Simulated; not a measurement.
`[SiH3]OBC=S` + CH₄ → `CBC=S` + silanol  (formal exchange of groups at a B–O bond)

Program: an electronic-structure code. Geometries: PBE0-D4/def2-TZVP. ΔE: electronic, gas phase. CCSD(T)/CBS is the MP2 limit (def2-TZVPP, def2-QZVPP) plus CCSD(T) − MP2 in def2-TZVPP, frozen cores. This one scheme is used for every species. DFT in def2-TZVPP. B3LYP here is the variant with VWN-RPA as its local correlation; programs differ in this. Each species was taken in one conformer, which may not be the lowest.

CCSD(T)/CBS gives +134.1 kJ/mol.

Task: Another level gave +122.3 kJ/mol. Which?
A. r2SCANh/def2-TZVPP
B. revPBE-D4/def2-TZVPP
C. B3LYP-D4/def2-TZVPP
D. CAM-B3LYP/def2-TZVPP

Result: A. r2SCANh 122.3, revPBE-D4 113.2, B3LYP-D4 136.4, CAM-B3LYP 141.7 kJ/mol.

Largest T1 diagnostic among the species: 0.019.

From BLYP to BHLYP (50 % exact exchange), in def2-TZVPP and without D4, ΔE moves by +12.8 kJ/mol. At CCSD(T), def2-SVP lies +21.6 kJ/mol from the extrapolated value and def2-TZVPP +2.6 kJ/mol. In def2-TZVPP, CCSD(T) changes the Hartree–Fock value by −22.5 kJ/mol (the triples alone add −4.0 kJ/mol) and MP2 changes it by −25.8 kJ/mol.

CCSD(T)/CBS has its own doubt, a few kJ/mol and more with outer-core shells, so smaller differences from it don't rank the levels.

Wall times of runs on species here (5 to 10 atoms): revPBE-D4/def2-TZVPP single point (4 runs), 0.25 to 1.9 s each; PBE0-D4/def2-TZVP vibrational analysis (4 runs), 1.7 to 98 s each. They ran on 2 to 4 threads of Arm Neoverse V2 or Intel Xeon 6975P-C (where recorded). Some hosts were shared, so the times are rough. The program was a development build.
